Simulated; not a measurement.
Computed with an electronic-structure code on PBE0-D4/def2-TZVP structures; ΔE is electronic, products minus reactants. CBS: MP2 limit from def2 TZ/QZ plus the TZ coupled-cluster correction, frozen cores. DFT in def2-TZVPP. Each species was taken in one conformer, which may not be the lowest.

Reaction (substitution at a C–Si bond): `C[SiH2]B(C)C` + `BC(=C)S` → `BC(=C)SC` + `CB(C)[SiH3]`

```json
{"level": "PBE0-D4", "ΔE (kJ/mol)": "43.5", "difference from CCSD(T)/CBS": "-1.5"}
{"level": "ωB97X-V", "ΔE (kJ/mol)": "43.8", "difference from CCSD(T)/CBS": "-1.2"}
{"level": "B2PLYP", "ΔE (kJ/mol)": "44.1", "difference from CCSD(T)/CBS": "-0.9"}
{"level": "r2SCAN", "ΔE (kJ/mol)": "44.7", "difference from CCSD(T)/CBS": "-0.3"}
{"level": "PBE0", "ΔE (kJ/mol)": "43.8", "difference from CCSD(T)/CBS": "-1.2"}
{"level": "MP2/def2-TZVPP", "ΔE (kJ/mol)": "45.2", "difference from CCSD(T)/CBS": "0.2"}
{"level": "CCSD/def2-TZVPP", "ΔE (kJ/mol)": "47.1", "difference from CCSD(T)/CBS": "2.1"}
{"level": "CCSD(T)/def2-TZVPP", "ΔE (kJ/mol)": "45.5", "difference from CCSD(T)/CBS": "0.5"}
{"level": "HF/def2-QZVPP", "ΔE (kJ/mol)": "45.8", "difference from CCSD(T)/CBS": "0.8"}
{"level": "MP2/CBS(def2)", "ΔE (kJ/mol)": "44.7", "difference from CCSD(T)/CBS": "-0.3"}
{"level": "CCSD(T)/CBS", "ΔE (kJ/mol)": "45.0", "difference from CCSD(T)/CBS": "0"}
```

Largest T1 diagnostic among the species: 0.012.

CCSD(T)/CBS has its own doubt, a few kJ/mol and more with outer-core shells, so smaller differences from it don't rank the levels.

Wall times of runs on species here (9 to 16 atoms): PBE0-D4/def2-TZVPP single point (4 runs), 2.2 to 3.5 s each; MP2/def2-QZVPP single point (4 runs), 18 to 34 s each; PBE0-D4/def2-TZVP relaxation (4 runs), 16 to 95 s each; CCSD(T)/def2-TZVPP single point (4 runs), 49 s to 16 min each. They ran on 2 to 4 threads of Arm Neoverse V1 or Arm Neoverse V2. The hosts were shared, and the program was a development build.
